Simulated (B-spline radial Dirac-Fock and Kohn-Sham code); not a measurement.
## What relativity does to the binding energies of Bk⁴⁵⁺

System: berkelium as Bk⁴⁵⁺ in the configuration [Kr] 4d10 4f6.

Both columns are ΔSCF binding energies of the configuration average from an atomic code on a B-spline grid: non-relativistic Hartree-Fock with a point nucleus, and Dirac-Fock with a finite nucleus and the Coulomb interaction alone, averaged over the two j levels with weights 2j+1.

```tsv
shell	Hartree-Fock (eV)	Dirac-Fock (eV)	shift (eV)	shift (%)
1s	114702.2	134414.8	+19712.61	+17.19
2s	21841.4	27357.9	+5516.41	+25.26
2p	21204.0	23134.3	+1930.22	+9.10
3s	7038.9	8506.6	+1467.73	+20.85
3p	6728.5	7310.8	+582.29	+8.65
3d	6158.6	6153.7	-4.93	-0.08
4s	3059.3	3526.5	+467.25	+15.27
4p	2911.0	3104.0	+192.98	+6.63
4d	2638.8	2653.2	+14.37	+0.54
4f	2296.0	2267.5	-28.48	-1.24
```

Relativity binds 1s, 2s, 2p, 3s, 3p, 4s, 4p, 4d more strongly, among those listed most of all 2s in relative terms, and 3d, 4f more weakly, because the contracted s and p shells screen the nucleus better.

Values without a named source are computed, but for edge energies of neutral atoms, which are taken from tables.
